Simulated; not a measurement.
The numbers below are computed, except where a source is named.
All-electron atom: Ag3+ in [Kr] 4d8. Level of theory: Dirac Kohn-Sham, BLYP, spin-unpolarised, spherical densities, point nucleus; open shells are shared between the two j in proportion to 2j + 1 (a radial shooting solver on a logarithmic mesh with Libxc functionals).

Unscreened Slater integrals over Kohn-Sham orbitals (eV). Large and small components are both included. Empty in this configuration: 5s1/2.

\begin{tabular}{lr}
integral & value \\ \hline
F0(4d5/2,4d5/2) & 19.587 \\
F2(4d5/2,4d5/2) & 9.8125 \\
F4(4d5/2,4d5/2) & 6.4352 \\
F0(4d5/2,4d3/2) & 19.694 \\
F2(4d5/2,4d3/2) & 9.8647 \\
G2(4d5/2,4d3/2) & 9.8593 \\
G4(4d5/2,4d3/2) & 6.4669 \\
F0(4d5/2,4p3/2) & 21.682 \\
F2(4d5/2,4p3/2) & 10.783 \\
G1(4d5/2,4p3/2) & 13.621 \\
G3(4d5/2,4p3/2) & 8.3457 \\
F0(4d5/2,4p1/2) & 21.926 \\
G3(4d5/2,4p1/2) & 8.2804 \\
F0(4d5/2,5s1/2) & 12.547 \\
G2(4d5/2,5s1/2) & 2.1025 \\
F0(4d3/2,4d3/2) & 19.802 \\
F2(4d3/2,4d3/2) & 9.9196 \\
F0(4d3/2,4p3/2) & 21.827 \\
F2(4d3/2,4p3/2) & 10.887 \\
G1(4d3/2,4p3/2) & 13.780 \\
G3(4d3/2,4p3/2) & 8.4473 \\
F0(4d3/2,4p1/2) & 22.077 \\
G1(4d3/2,4p1/2) & 13.714 \\
F0(4d3/2,5s1/2) & 12.570 \\
G2(4d3/2,5s1/2) & 2.0456 \\
F0(4p3/2,4p3/2) & 24.590 \\
F2(4p3/2,4p3/2) & 12.895 \\
F0(4p3/2,4p1/2) & 24.952 \\
G2(4p3/2,4p1/2) & 13.045 \\
F0(4p3/2,5s1/2) & 12.975 \\
G1(4p3/2,5s1/2) & 0.96527 \\
F0(4p1/2,4p1/2) & 25.336 \\
F0(4p1/2,5s1/2) & 13.021 \\
G1(4p1/2,5s1/2) & 0.91981 \\
F0(5s1/2,5s1/2) & 10.450 \\
\end{tabular}

Cost: the run behind this took 0.18 s on one thread of Arm Neoverse N1. The host was shared with other jobs.
